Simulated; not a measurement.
The numbers below are computed, except where a source is named.
Rn23+, 63 electrons, occupied as [Kr] 4d10 4f14 5s2 5p1 (the NIST ground configuration). Code: a radial shooting solver on a logarithmic mesh with Libxc functionals. Model: scalar-relativistic Kohn-Sham, PBE, spin-polarised, spherical densities, finite nucleus; open shells are filled with parallel spins first (spin-orbit coupling, left out, can overturn this in heavy ions); Fermi nuclear charge, rms radius 5.6915 fm.

Normalised radial functions P(r) = r R(r), r in bohr:

r,4f down,5p down
0.001124,0.0000,0.0054
0.001463,0.0000,0.0083
0.001905,0.0000,0.0127
0.002481,0.0000,0.0193
0.00323,0.0000,0.0294
0.004207,0.0000,0.0446
0.005477,0.0000,0.0668
0.007132,0.0001,0.0988
0.009287,0.0002,0.1432
0.01209,0.0005,0.2016
0.01575,0.0013,0.2727
0.0205,0.0033,0.3480
0.0267,0.0081,0.4075
0.03477,0.0196,0.4162
0.04527,0.0452,0.3289
0.05895,0.0993,0.1125
0.07676,0.2045,-0.2092
0.09995,0.3899,-0.5082
0.1301,0.6761,-0.5646
0.1695,1.0467,-0.2132
0.2207,1.4182,0.4176
0.2873,1.6474,0.8349
0.3741,1.6042,0.5438
0.4872,1.2789,-0.3840
0.6344,0.8040,-1.2374
0.826,0.3734,-1.3452
1.076,0.1161,-0.8069
1.401,0.0211,-0.2646
1.824,0.0019,-0.0422
2.375,0.0001,-0.0028

4f down: eigenvalue -763.63 eV, 0 radial nodes, <r> = 0.392 bohr, 90 % of the charge inside 0.606 bohr. 5p down (empty): eigenvalue -615.82 eV, 3 radial nodes at r = 0.0651, 0.186, 0.442 bohr, <r> = 0.766 bohr, 90 % of the charge inside 1.07 bohr.

The calculation behind this took 4.1 s (wall time) on one thread (processor not recorded).
